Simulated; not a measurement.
Geometry optimisation, DFT PBE-D3(BJ), scalar-relativistic, plane waves, PAW.

Input:

```yaml
crystal:
  lattice:
    - [8.1, 0.0, 0.0]
    - [0.0, 5.727565, 0.0]
    - [0.0, 0.0, 17.727565]
  atoms:
    - { symbol: Al, position: [0.0, 0.0, 0.0564093] }
    - { symbol: Al, position: [0.5, 0.0, 0.0564093] }
    - { symbol: Al, position: [0.0, 0.5, 0.0564093] }
    - { symbol: Al, position: [0.5, 0.5, 0.0564093] }
    - { symbol: Al, position: [0.25, 0.25, 0.1371813] }
    - { symbol: Al, position: [0.75, 0.25, 0.1371813] }
    - { symbol: Al, position: [0.25, 0.75, 0.1371813] }
    - { symbol: Al, position: [0.75, 0.75, 0.1371813] }
    - { symbol: Al, position: [0.0, 0.0, 0.2179534] }
    - { symbol: Al, position: [0.5, 0.0, 0.2179534] }
    - { symbol: Al, position: [0.0, 0.5, 0.2179534] }
    - { symbol: Al, position: [0.5, 0.5, 0.2179534] }
    - { symbol: Al, position: [0.25, 0.25, 0.2987254] }
    - { symbol: Al, position: [0.75, 0.25, 0.2987254] }
    - { symbol: Al, position: [0.25, 0.75, 0.2987254] }
    - { symbol: Al, position: [0.75, 0.75, 0.2987254] }
    - { symbol: Al, position: [0.0, 0.0, 0.3794974] }
    - { symbol: Al, position: [0.5, 0.0, 0.3794974] }
    - { symbol: Al, position: [0.0, 0.5, 0.3794974] }
    - { symbol: Al, position: [0.5, 0.5, 0.3794974] }
    - { symbol: S, position: [0.4959019, 0.2485633, 0.4821624] }
    - { symbol: H, position: [0.5649419, 0.0391835, 0.4934442] }
    - { symbol: H, position: [0.63838, 0.3615809, 0.4934442] }
basis:
  ecutwfc: 420.0
kpoints:
  mp_grid: { grid: [2, 3, 1] }
hamiltonian:
  xc: pbe
  dispersion: d3bj
scf:
  occupations: { method: fermi_dirac, width: 0.05 }
  lower_state_search: "off"
relax:
  f_tol: 0.03
  max_steps: 60
  adjacent_minimum: "off"
  constraints: [{ sites: [0, 1, 2, 3, 4, 5, 6, 7] }]
output:
  write_density: true
  write_potential: true
  elf: true
  volumetric_format: npy
```

Run as:

```bash
$ dft run input.yaml --threads 2 --pin off --max-ram 5120MiB --backend cpu --events-out ev --progress --plain --runs-dir out
```

Problem. Where does it end, and by what steps?

Solution. It converged. Limits of this set-up: thin slab, slab without dipole correction, a typed lattice constant that wasn't relaxed here. After 17 steps the energy has fallen by 2.353 eV; H23 moved furthest, 2.03 Å. Parted: Al20–S21 (2.32 → 3.75 Å).

| step | energy less start (eV) | largest force component (eV/Å) | accepted |
| --- | --- | --- | --- |
| 0 | 0.0000 | 2.525 | yes |
| 1 | -1.0645 | 1.348 | yes |
| 2 | -1.5515 | 1.006 | yes |
| 3 | -1.8325 | 0.667 | yes |
| 4 | -2.0125 | 0.601 | yes |
| 5 | -2.1298 | 0.519 | yes |
| 6 | -2.2011 | 0.368 | yes |
| 7 | -2.2303 | 0.198 | yes |
| 8 | -2.2536 | 0.100 | yes |
| 9 | -2.2706 | 0.154 | yes |
| 10 | -2.2869 | 0.227 | yes |
| 11 | -2.3051 | 0.192 | yes |
| 12 | -2.3232 | 0.089 | yes |
| 13 | -2.3379 | 0.112 | yes |
| 14 | -2.3446 | 0.277 | yes |
| 15 | -2.3508 | 0.227 | yes |
| 16 | -2.3511 | 0.075 | yes |
| 17 | -2.3528 | 0.022 | yes |

```xyz
23
Lattice="8.1000 0.0000 0.0000 0.0000 5.7276 0.0000 0.0000 0.0000 17.7276" Properties=species:S:1:pos:R:3
Al 0.000 0.000 1.000
Al 4.050 0.000 1.000
Al 0.000 2.864 1.000
Al 4.050 2.864 1.000
Al 2.025 1.432 2.432
Al 6.075 1.432 2.432
Al 2.025 4.296 2.432
Al 6.075 4.296 2.432
Al 0.006 0.003 3.767
Al 4.050 0.003 3.723
Al 0.015 2.865 3.742
Al 4.041 2.869 3.753
Al 2.045 1.431 5.208
Al 6.077 1.435 5.162
Al 2.033 4.307 5.200
Al 6.088 4.310 5.170
Al 0.018 0.009 6.453
Al 4.099 -0.002 6.464
Al -0.003 2.870 6.446
Al 4.061 2.881 6.420
S 5.143 0.257 8.864
H 5.523 -1.023 9.121
H 6.345 0.508 8.204
```

Whether the end is a true minimum wasn't checked by a vibrational analysis.

The run took 64 s on 2 threads of Intel(R) Xeon(R) 6975P-C (Granite Rapids), with other jobs on the host, peak memory 1 GiB.
